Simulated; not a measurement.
Mt, configuration [Rn] 5f14 6d9 (a chosen configuration; the ground configuration is not known). All-electron calculation, Dirac Kohn-Sham, exchange-only B88, spin-unpolarised, spherical densities, finite nucleus; open shells fill j = l - 1/2 first; Fermi nuclear charge, rms radius 6.02 fm (estimated from 0.836 A^(1/3) + 0.57 fm). Program: a radial shooting solver on a logarithmic mesh with Libxc functionals.

Spin-orbit splittings of the eigenvalues, e(l+1/2) - e(l-1/2), with zeta = 2 splitting/(2l+1) and mean radii in bohr:

shell  occ.  splitting (eV)  zeta (eV)  <r> j=l-1/2  <r> j=l+1/2
2p        6            9298       6199      0.03319      0.04605
3p        6            2233       1489       0.1038       0.1267
3d       10           394.9      158.0       0.1082       0.1145
4p        6           629.0      419.3       0.2364       0.2786
4d       10           104.5      41.82       0.2704       0.2818
4f       14           30.39      8.684       0.2615       0.2669
5p        6           175.8      117.2       0.4884       0.5730
5d       10           25.27      10.11       0.6108       0.6372
5f       14           4.909      1.403       0.7690       0.7888
6p        6           33.13      22.09        1.084        1.338
6d        9           1.976     0.7903        1.987        2.240

Time and hardware: the calculation behind this took 0.2 s on one thread of Arm Neoverse V2. The host was shared with other jobs.
